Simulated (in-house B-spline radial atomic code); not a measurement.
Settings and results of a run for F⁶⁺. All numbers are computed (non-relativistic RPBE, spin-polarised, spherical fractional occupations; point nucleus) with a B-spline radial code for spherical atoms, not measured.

Command:
```bash
python run_scf.py task.json out
```
Settings:
```
Z                9
configuration    [He] 2s1
hamiltonian      nr
method           rpbe,pbe
spin_polarised   True
```

Output (hartree, bohr):
```
 radial grid: 37 intervals, B-splines of order 8, outer radius 5.9701 bohr

 iter        energy (Eh)    residual
    1         -81.531229    4.97e-01
    2         -82.347334    3.63e-02
    3         -82.350352    1.69e-02
    4         -82.351010    7.87e-03
    5         -82.351192    5.67e-04
    6         -82.351193    9.02e-06
    7         -82.351193    1.54e-07
    8         -82.351193    2.73e-09

 total energy                       -82.35119
 kinetic                              82.2942
 electron-nucleus                   -173.0499
 Hartree                              14.5916
 exchange-correlation                 -6.1871

 orbital      occ     eigenvalue          <r>       <r^2>       <1/r>       <r^4>     <1/r^3>       r_max
 1s up      1.000       -31.5380     0.174932   0.0411859     8.66873  0.00438149           -      0.1142
 1s down    1.000       -31.4718     0.175005   0.0412019     8.66348   0.0043716           -      0.1143
 2s up      1.000        -6.3863     0.775246    0.701975     1.89556    0.821257           -      0.6637
```

Time and hardware: the calculation behind this took 0.02 s on one thread (processor not recorded).
